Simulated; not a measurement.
Consider the ligand exchange at a B–C bond: `BCC(C)=O` + `N[AsH2]` → `B[AsH]N` + `CC(C)=O`.

Gas-phase electronic energies from the program, PBE0-D4/def2-TZVP geometries. CCSD(T)/CBS is the MP2 limit (def2-TZVPP, def2-QZVPP) plus CCSD(T) − MP2 in def2-TZVPP, frozen cores. DFT in def2-TZVPP. B3LYP here is the variant with VWN-RPA as its local correlation; programs differ in this. For As outer-core shells are correlated without core-valence functions, which leaves a few kJ/mol of doubt a bond. Scalar relativity is left out up to krypton. One conformer a species, not always the lowest.

| level | ΔE (kJ/mol) | difference from CCSD(T)/CBS |
| --- | --- | --- |
| B97M-V | -10.5 | 4.5 |
| B3LYP-D4 | -10.8 | 4.2 |
| CAM-B3LYP-D4 | -7.2 | 7.8 |
| B2PLYP | -12.7 | 2.3 |
| PBE-QIDH | -13.5 | 1.5 |
| PBE | -18.0 | -3.0 |
| B3LYP | -11.7 | 3.3 |
| r2SCAN0 | -13.1 | 1.9 |
| RPA@PBE/def2-TZVPP | -14.7 | 0.3 |
| HF/def2-SVP | -0.4 | 14.6 |
| MP2/def2-SVP | -7.8 | 7.2 |
| CCSD/def2-TZVPP | -12.3 | 2.7 |
| CCSD(T)/def2-TZVPP | -14.2 | 0.8 |
| SCS-MP2/def2-QZVPP | -10.9 | 4.1 |
| HF/CBS(def2) | -2.6 | 12.4 |
| CCSD/CBS(def2) | -13.0 | 2.0 |
| CCSD(T)/CBS | -15.0 | 0 |

Largest T1 diagnostic among the species: 0.014.

Leaving LDA and LC-ωPBE aside and taking each functional with its dispersion term where it has one, the values, not all of them listed here, spread over 10.3 kJ/mol, from PBE-D4 to ωB97M-V. At CCSD(T), def2-SVP lies +6.3 kJ/mol from the extrapolated value and def2-TZVPP +0.8 kJ/mol. In def2-TZVPP, CCSD(T) changes the Hartree–Fock value by −10.7 kJ/mol (the triples alone add −2.0 kJ/mol) and MP2 changes it by −10.2 kJ/mol.

CCSD(T)/CBS has its own doubt, a few kJ/mol and more with outer-core shells, so smaller differences from it don't rank the levels.

Wall times of runs on species here (6 to 12 atoms): LC-wPBE/def2-TZVPP single point (3 runs), 1.8 to 2.4 s each; PBE0-D4/def2-TZVPP single point (4 runs), 1.3 to 3.1 s each; CCSD(T)/def2-SVP single point (4 runs), 1.9 to 5.5 s each; wB97M-V/def2-TZVPP single point (4 runs), 6 to 13 s each; PBE0-D4/def2-TZVP relaxation (4 runs), 14 to 79 s each; PBE0-D4/def2-TZVP vibrational analysis (4 runs), 45 s to 2.3 min each. They ran on 2 to 4 threads of Arm Neoverse V2 or Intel Xeon Platinum 8375C (where recorded). Some hosts were shared, and the program was a development build.
